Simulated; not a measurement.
**Molecular dynamics of C$_{2}$H$_{10}$OSi**

input.yaml

```yaml
crystal:
  periodic: [false, false, false]
  atoms:
    - { symbol: Si, position_ang: [-1.0569, 0.3308, 0.7006] }
    - { symbol: O, position_ang: [0.8473, -0.4171, 0.4061] }
    - { symbol: C, position_ang: [1.1878, -1.7582, 0.2575] }
    - { symbol: H, position_ang: [-1.6242, 1.5913, 1.1939] }
    - { symbol: H, position_ang: [-1.0265, -0.4262, 1.9709] }
    - { symbol: H, position_ang: [-1.8804, -0.4773, -0.1933] }
    - { symbol: H, position_ang: [0.5713, 0.4521, -0.4882] }
    - { symbol: C, position_ang: [-0.2136, 1.5241, -0.9164] }
    - { symbol: H, position_ang: [2.2708, -1.8449, 0.1249] }
    - { symbol: H, position_ang: [0.6845, -2.2081, -0.6062] }
    - { symbol: H, position_ang: [0.8949, -2.3087, 1.1552] }
    - { symbol: H, position_ang: [-1.2071, 1.7947, -1.2683] }
    - { symbol: H, position_ang: [0.2285, 2.4163, -0.4795] }
    - { symbol: H, position_ang: [0.3236, 1.3311, -1.8572] }
magnetization:
  spin_polarized: true
basis:
  gaussian: { orbitals: "6-31G*" }
hamiltonian:
  xc: hf
md:
  timestep: 0.5
  n_steps: 150
  ensemble: nve
  temperature: 100.0
  initial_velocities: maxwell_boltzmann
  seed: 214195
```

Launched with:

```bash
$ dft run input.yaml --threads 2 --pin off --max-ram 3072MiB --backend cpu --events-out ev --progress --plain --runs-dir out
```

It starts from a rough guess of a transition structure, not a stationary point.

Output, in part (one step line in 2, the closing report, with atoms numbered from 0):

```
md step     0: t =     0.00 fs  T =   100.0 K  F+E_penalty+E_count = -12114.16051861 eV  E_kin = 0.155112 eV  conserved = -12114.00540661 eV  (37 SCF iters)
md step     2: t =     1.00 fs  T =   111.6 K  F+E_penalty+E_count = -12114.17849556 eV  E_kin = 0.173060 eV  conserved = -12114.00543548 eV  (28 SCF iters)
md step     4: t =     2.00 fs  T =   132.2 K  F+E_penalty+E_count = -12114.21046069 eV  E_kin = 0.205125 eV  conserved = -12114.00533604 eV  (31 SCF iters)
md step     6: t =     3.00 fs  T =   165.4 K  F+E_penalty+E_count = -12114.26185052 eV  E_kin = 0.256539 eV  conserved = -12114.00531201 eV  (35 SCF iters)
md step     8: t =     4.00 fs  T =   212.2 K  F+E_penalty+E_count = -12114.33452183 eV  E_kin = 0.329070 eV  conserved = -12114.00545155 eV  (36 SCF iters)
md step    10: t =     5.00 fs  T =   268.0 K  F+E_penalty+E_count = -12114.42171842 eV  E_kin = 0.415689 eV  conserved = -12114.00602947 eV  (36 SCF iters)
md step    12: t =     6.00 fs  T =   312.8 K  F+E_penalty+E_count = -12114.49331542 eV  E_kin = 0.485129 eV  conserved = -12114.00818598 eV  (36 SCF iters)
md step    14: t =     7.00 fs  T =   290.1 K  F+E_penalty+E_count = -12114.45940902 eV  E_kin = 0.449912 eV  conserved = -12114.00949706 eV  (35 SCF iters)
md step    16: t =     8.00 fs  T =   236.2 K  F+E_penalty+E_count = -12114.36734033 eV  E_kin = 0.366309 eV  conserved = -12114.00103100 eV  (35 SCF iters)
md step    18: t =     9.00 fs  T =   398.8 K  F+E_penalty+E_count = -12114.62578299 eV  E_kin = 0.618594 eV  conserved = -12114.00718884 eV  (35 SCF iters)
md step    20: t =    10.00 fs  T =   597.1 K  F+E_penalty+E_count = -12114.94098409 eV  E_kin = 0.926185 eV  conserved = -12114.01479909 eV  (34 SCF iters)
md step    22: t =    11.00 fs  T =   564.4 K  F+E_penalty+E_count = -12114.88478092 eV  E_kin = 0.875453 eV  conserved = -12114.00932755 eV  (35 SCF iters)
md step    24: t =    12.00 fs  T =   447.7 K  F+E_penalty+E_count = -12114.69878620 eV  E_kin = 0.694377 eV  conserved = -12114.00440887 eV  (35 SCF iters)
md step    26: t =    13.00 fs  T =   435.6 K  F+E_penalty+E_count = -12114.67861983 eV  E_kin = 0.675673 eV  conserved = -12114.00294635 eV  (36 SCF iters)
md step    28: t =    14.00 fs  T =   588.6 K  F+E_penalty+E_count = -12114.91832710 eV  E_kin = 0.912990 eV  conserved = -12114.00533719 eV  (35 SCF iters)
md step    30: t =    15.00 fs  T =   806.1 K  F+E_penalty+E_count = -12115.26323767 eV  E_kin = 1.250395 eV  conserved = -12114.01284307 eV  (34 SCF iters)
md step    32: t =    16.00 fs  T =   834.3 K  F+E_penalty+E_count = -12115.30932000 eV  E_kin = 1.294048 eV  conserved = -12114.01527240 eV  (34 SCF iters)
md step    34: t =    17.00 fs  T =   710.2 K  F+E_penalty+E_count = -12115.09861870 eV  E_kin = 1.101668 eV  conserved = -12113.99695058 eV  (34 SCF iters)
md step    36: t =    18.00 fs  T =   902.1 K  F+E_penalty+E_count = -12115.41126470 eV  E_kin = 1.399300 eV  conserved = -12114.01196454 eV  (33 SCF iters)
md step    38: t =    19.00 fs  T =  1050.6 K  F+E_penalty+E_count = -12115.64466317 eV  E_kin = 1.629599 eV  conserved = -12114.01506384 eV  (34 SCF iters)
md step    40: t =    20.00 fs  T =   955.5 K  F+E_penalty+E_count = -12115.48944224 eV  E_kin = 1.482134 eV  conserved = -12114.00730856 eV  (34 SCF iters)
md step    42: t =    21.00 fs  T =   857.2 K  F+E_penalty+E_count = -12115.33342843 eV  E_kin = 1.329630 eV  conserved = -12114.00379857 eV  (35 SCF iters)
md step    44: t =    22.00 fs  T =   902.5 K  F+E_penalty+E_count = -12115.40379997 eV  E_kin = 1.399888 eV  conserved = -12114.00391243 eV  (40 SCF iters)
md step    46: t =    23.00 fs  T =  1083.6 K  F+E_penalty+E_count = -12115.68894664 eV  E_kin = 1.680718 eV  conserved = -12114.00822874 eV  (34 SCF iters)
md step    48: t =    24.00 fs  T =  1223.9 K  F+E_penalty+E_count = -12115.91466019 eV  E_kin = 1.898465 eV  conserved = -12114.01619535 eV  (32 SCF iters)
md step    50: t =    25.00 fs  T =  1105.0 K  F+E_penalty+E_count = -12115.72132464 eV  E_kin = 1.714022 eV  conserved = -12114.00730268 eV  (33 SCF iters)
md step    52: t =    26.00 fs  T =  1047.5 K  F+E_penalty+E_count = -12115.62508360 eV  E_kin = 1.624857 eV  conserved = -12114.00022651 eV  (33 SCF iters)
md step    54: t =    27.00 fs  T =  1218.4 K  F+E_penalty+E_count = -12115.90529058 eV  E_kin = 1.889858 eV  conserved = -12114.01543234 eV  (32 SCF iters)
md step    56: t =    28.00 fs  T =  1195.6 K  F+E_penalty+E_count = -12115.86393516 eV  E_kin = 1.854454 eV  conserved = -12114.00948150 eV  (34 SCF iters)
md step    58: t =    29.00 fs  T =  1086.7 K  F+E_penalty+E_count = -12115.68966109 eV  E_kin = 1.685643 eV  conserved = -12114.00401788 eV  (35 SCF iters)
md step    60: t =    30.00 fs  T =  1099.2 K  F+E_penalty+E_count = -12115.70813292 eV  E_kin = 1.704987 eV  conserved = -12114.00314611 eV  (36 SCF iters)
md step    62: t =    31.00 fs  T =  1276.6 K  F+E_penalty+E_count = -12115.98557644 eV  E_kin = 1.980129 eV  conserved = -12114.00544764 eV  (36 SCF iters)
md step    64: t =    32.00 fs  T =  1520.2 K  F+E_penalty+E_count = -12116.36965777 eV  E_kin = 2.357943 eV  conserved = -12114.01171514 eV  (34 SCF iters)
md step    66: t =    33.00 fs  T =  1610.2 K  F+E_penalty+E_count = -12116.51111343 eV  E_kin = 2.497545 eV  conserved = -12114.01356864 eV  (32 SCF iters)
md step    68: t =    34.00 fs  T =  1552.1 K  F+E_penalty+E_count = -12116.40771735 eV  E_kin = 2.407542 eV  conserved = -12114.00017541 eV  (36 SCF iters)
md step    70: t =    35.00 fs  T =  1671.4 K  F+E_penalty+E_count = -12116.60421024 eV  E_kin = 2.592605 eV  conserved = -12114.01160491 eV  (32 SCF iters)
md step    72: t =    36.00 fs  T =  1703.6 K  F+E_penalty+E_count = -12116.65627315 eV  E_kin = 2.642473 eV  conserved = -12114.01379969 eV  (32 SCF iters)
md step    74: t =    37.00 fs  T =  1528.6 K  F+E_penalty+E_count = -12116.37780841 eV  E_kin = 2.371087 eV  conserved = -12114.00672102 eV  (35 SCF iters)
md step    76: t =    38.00 fs  T =  1376.2 K  F+E_penalty+E_count = -12116.13811695 eV  E_kin = 2.134707 eV  conserved = -12114.00340999 eV  (36 SCF iters)
md step    78: t =    39.00 fs  T =  1384.3 K  F+E_penalty+E_count = -12116.15094822 eV  E_kin = 2.147140 eV  conserved = -12114.00380847 eV  (37 SCF iters)
md step    80: t =    40.00 fs  T =  1535.0 K  F+E_penalty+E_count = -12116.38897800 eV  E_kin = 2.380943 eV  conserved = -12114.00803507 eV  (35 SCF iters)
md step    82: t =    41.00 fs  T =  1656.7 K  F+E_penalty+E_count = -12116.58506554 eV  E_kin = 2.569743 eV  conserved = -12114.01532244 eV  (33 SCF iters)
md step    84: t =    42.00 fs  T =  1548.5 K  F+E_penalty+E_count = -12116.40947374 eV  E_kin = 2.401972 eV  conserved = -12114.00750158 eV  (33 SCF iters)
md step    86: t =    43.00 fs  T =  1511.0 K  F+E_penalty+E_count = -12116.34371498 eV  E_kin = 2.343811 eV  conserved = -12113.99990381 eV  (33 SCF iters)
md step    88: t =    44.00 fs  T =  1715.4 K  F+E_penalty+E_count = -12116.67700364 eV  E_kin = 2.660835 eV  conserved = -12114.01616874 eV  (32 SCF iters)
md step    90: t =    45.00 fs  T =  1709.8 K  F+E_penalty+E_count = -12116.66312455 eV  E_kin = 2.652053 eV  conserved = -12114.01107173 eV  (39 SCF iters)
md step    92: t =    46.00 fs  T =  1567.4 K  F+E_penalty+E_count = -12116.43624875 eV  E_kin = 2.431294 eV  conserved = -12114.00495495 eV  (36 SCF iters)
md step    94: t =    47.00 fs  T =  1514.4 K  F+E_penalty+E_count = -12116.35224441 eV  E_kin = 2.349082 eV  conserved = -12114.00316232 eV  (36 SCF iters)
md step    96: t =    48.00 fs  T =  1629.2 K  F+E_penalty+E_count = -12116.53187257 eV  E_kin = 2.527148 eV  conserved = -12114.00472415 eV  (36 SCF iters)
md step    98: t =    49.00 fs  T =  1839.6 K  F+E_penalty+E_count = -12116.86475239 eV  E_kin = 2.853420 eV  conserved = -12114.01133288 eV  (33 SCF iters)
md step   100: t =    50.00 fs  T =  1900.4 K  F+E_penalty+E_count = -12116.96490270 eV  E_kin = 2.947684 eV  conserved = -12114.01721862 eV  (32 SCF iters)
md step   102: t =    51.00 fs  T =  1719.4 K  F+E_penalty+E_count = -12116.66687531 eV  E_kin = 2.667066 eV  conserved = -12113.99980957 eV  (33 SCF iters)
md step   104: t =    52.00 fs  T =  1768.3 K  F+E_penalty+E_count = -12116.75171036 eV  E_kin = 2.742841 eV  conserved = -12114.00886939 eV  (33 SCF iters)
md step   106: t =    53.00 fs  T =  1845.1 K  F+E_penalty+E_count = -12116.87753452 eV  E_kin = 2.862010 eV  conserved = -12114.01552420 eV  (33 SCF iters)
md step   108: t =    54.00 fs  T =  1674.7 K  F+E_penalty+E_count = -12116.60481259 eV  E_kin = 2.597604 eV  conserved = -12114.00720857 eV  (35 SCF iters)
md step   110: t =    55.00 fs  T =  1495.3 K  F+E_penalty+E_count = -12116.32272509 eV  E_kin = 2.319456 eV  conserved = -12114.00326893 eV  (37 SCF iters)
md step   112: t =    56.00 fs  T =  1470.5 K  F+E_penalty+E_count = -12116.28440957 eV  E_kin = 2.280937 eV  conserved = -12114.00347269 eV  (36 SCF iters)
md step   114: t =    57.00 fs  T =  1590.8 K  F+E_penalty+E_count = -12116.47547883 eV  E_kin = 2.467543 eV  conserved = -12114.00793578 eV  (34 SCF iters)
md step   116: t =    58.00 fs  T =  1676.0 K  F+E_penalty+E_count = -12116.61552989 eV  E_kin = 2.599639 eV  conserved = -12114.01589050 eV  (33 SCF iters)
md step   118: t =    59.00 fs  T =  1523.7 K  F+E_penalty+E_count = -12116.36896698 eV  E_kin = 2.363396 eV  conserved = -12114.00557128 eV  (34 SCF iters)
md step   120: t =    60.00 fs  T =  1498.6 K  F+E_penalty+E_count = -12116.32583912 eV  E_kin = 2.324550 eV  conserved = -12114.00128880 eV  (34 SCF iters)
md step   122: t =    61.00 fs  T =  1697.6 K  F+E_penalty+E_count = -12116.64970894 eV  E_kin = 2.633130 eV  conserved = -12114.01657894 eV  (33 SCF iters)
md step   124: t =    62.00 fs  T =  1664.5 K  F+E_penalty+E_count = -12116.59140175 eV  E_kin = 2.581764 eV  conserved = -12114.00963797 eV  (34 SCF iters)
md step   126: t =    63.00 fs  T =  1534.5 K  F+E_penalty+E_count = -12116.38402614 eV  E_kin = 2.380136 eV  conserved = -12114.00388998 eV  (36 SCF iters)
md step   128: t =    64.00 fs  T =  1526.6 K  F+E_penalty+E_count = -12116.37090716 eV  E_kin = 2.367911 eV  conserved = -12114.00299609 eV  (36 SCF iters)
md step   130: t =    65.00 fs  T =  1682.0 K  F+E_penalty+E_count = -12116.61508655 eV  E_kin = 2.608919 eV  conserved = -12114.00616748 eV  (35 SCF iters)
md step   132: t =    66.00 fs  T =  1867.9 K  F+E_penalty+E_count = -12116.91135623 eV  E_kin = 2.897345 eV  conserved = -12114.01401110 eV  (33 SCF iters)
md step   134: t =    67.00 fs  T =  1835.7 K  F+E_penalty+E_count = -12116.85983716 eV  E_kin = 2.847334 eV  conserved = -12114.01250293 eV  (33 SCF iters)
md step   136: t =    68.00 fs  T =  1736.5 K  F+E_penalty+E_count = -12116.69116012 eV  E_kin = 2.693507 eV  conserved = -12113.99765280 eV  (37 SCF iters)
md step   138: t =    69.00 fs  T =  1923.0 K  F+E_penalty+E_count = -12116.99817435 eV  E_kin = 2.982809 eV  conserved = -12114.01536571 eV  (33 SCF iters)
md step   140: t =    70.00 fs  T =  1948.2 K  F+E_penalty+E_count = -12117.03524967 eV  E_kin = 3.021862 eV  conserved = -12114.01338790 eV  (34 SCF iters)
md step   142: t =    71.00 fs  T =  1765.1 K  F+E_penalty+E_count = -12116.74396472 eV  E_kin = 2.737907 eV  conserved = -12114.00605800 eV  (37 SCF iters)
md step   144: t =    72.00 fs  T =  1625.3 K  F+E_penalty+E_count = -12116.52435836 eV  E_kin = 2.521006 eV  conserved = -12114.00335250 eV  (38 SCF iters)
md step   146: t =    73.00 fs  T =  1645.0 K  F+E_penalty+E_count = -12116.55574720 eV  E_kin = 2.551638 eV  conserved = -12114.00410876 eV  (37 SCF iters)
md step   148: t =    74.00 fs  T =  1786.5 K  F+E_penalty+E_count = -12116.78084744 eV  E_kin = 2.771035 eV  conserved = -12114.00981204 eV  (36 SCF iters)
md step   150: t =    75.00 fs  T =  1829.3 K  F+E_penalty+E_count = -12116.85505765 eV  E_kin = 2.837403 eV  conserved = -12114.01765512 eV  (37 SCF iters)
Total energy: -12116.85505765 eV, -445.2862102692 hartree
Atom 0 at    -1.631615     0.830381     0.691361 Å, force     1.578432    -0.157794    -1.962239 eV/Å
Atom 1 at     2.159106    -1.094236     0.188320 Å, force     1.520592    -0.920556     0.345510 eV/Å
Atom 2 at     1.402328    -2.256340     0.254018 Å, force    -0.541410    -0.409390     0.680110 eV/Å
Atom 3 at    -2.625595    -0.063589     0.061642 Å, force    -0.427753     0.345912     0.255571 eV/Å
Atom 4 at    -2.116404     1.832018     1.611783 Å, force    -0.325503    -0.192382     0.961506 eV/Å
Atom 5 at    -0.514050    -0.098687     0.932684 Å, force    -0.198057    -0.108756     1.294201 eV/Å
Atom 6 at     1.728682    -0.314191    -0.057017 Å, force    -1.229542     0.723085    -0.290103 eV/Å
Atom 7 at    -0.753527     1.818899    -0.672780 Å, force    -0.067750     0.452096    -0.527053 eV/Å
Atom 8 at     2.052567    -3.086261    -0.000485 Å, force    -0.003578     0.090237     0.022135 eV/Å
Atom 9 at     0.554161    -2.284670    -0.419677 Å, force     0.004815     0.213205    -0.213593 eV/Å
Atom 10 at     1.004770    -2.442735     1.270424 Å, force     0.306503     0.246441    -0.556689 eV/Å
Atom 11 at    -1.463280     2.505237    -1.122146 Å, force     0.092659     0.218879    -0.194842 eV/Å
Atom 12 at     0.153101     2.407445    -0.417281 Å, force    -0.777262    -0.571639     0.220911 eV/Å
Atom 13 at    -0.469428     1.116813    -1.455109 Å, force     0.067854     0.070663    -0.035425 eV/Å
Dipole moment:    -0.447556     0.096964    -0.010779 e Å
```

The run went to its last step. The conserved energy stayed within 0.88 meV per atom of its start (net change -0.87 meV per atom), so the integration is sound. The kinetic energy rose, since the run started high on the potential surface and went downhill. It ends in pieces (CH4O + CH6Si), so much of that is their flight and rotation, not heat. A run of 0.075 ps of so small a system gives no equilibrium averages. The orbitals were unrestricted but ended closed-shell.

The planned step would form Si1–C8, O2–H7 and break Si1–O2, H7–C8. These pairs go: Si1–C8 2.18 → 1.90 Å, O2–H7 1.28 → 0.92 Å, Si1–O2 2.07 → 4.28 Å, H7–C8 1.40 → 3.33 Å. In the last frame they stand as after the step (other bonds may differ from the relaxed reactants and products). It ends as CH4O + CH6Si. Pairs count as bonded within 1.25 times the sum of covalent radii (0.12 Å more for H–H).

Last frame:

```xyz
14
Properties=species:S:1:pos:R:3
Si -1.632 0.830 0.691
O 2.159 -1.094 0.188
C 1.402 -2.256 0.254
H -2.626 -0.064 0.062
H -2.116 1.832 1.612
H -0.514 -0.099 0.933
H 1.729 -0.314 -0.057
C -0.753 1.819 -0.673
H 2.053 -3.086 -0.001
H 0.554 -2.285 -0.420
H 1.005 -2.443 1.270
H -1.463 2.505 -1.122
H 0.153 2.407 -0.417
H -0.469 1.117 -1.455
```

Time of the run: 2.9 min on 2 threads of Arm Neoverse V1 (shared host), peak memory 0.18 GiB.
